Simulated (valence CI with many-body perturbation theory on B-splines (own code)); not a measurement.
## Which ion has this spectrum?

A relativistic CI+MBPT calculation for an atom or ion with 73 electrons gives these levels (cm⁻¹):

```tsv
J	Parity	E	g
5/2	even	0	1.25
5/2	even	218097	1.33
7/2	even	246140	1.18
3/2	even	249943	1.13
11/2	even	253354	1.10
9/2	even	263973	1.14
5/2	even	272240	1.13
1/2	even	281586	1.73
7/2	even	282199	1.06
3/2	even	325213	0.81
5/2	even	461398	1.34
7/2	even	483570	1.21
11/2	even	488314	1.10
9/2	even	491248	1.15
```

The energies are calculated, and their last digits are not significant.

Problem. Which is it?
A. Bh34+
B. Db32+
C. Hs35+
D. Mt36+

Solution. C. Hs35+, ground level (5d3/2^4 5d5/2) J=5/2.

Run time: the run behind this needed 5.2 min (wall time) on one thread of Arm Neoverse V1. The host was shared with other jobs, which can slow a run.
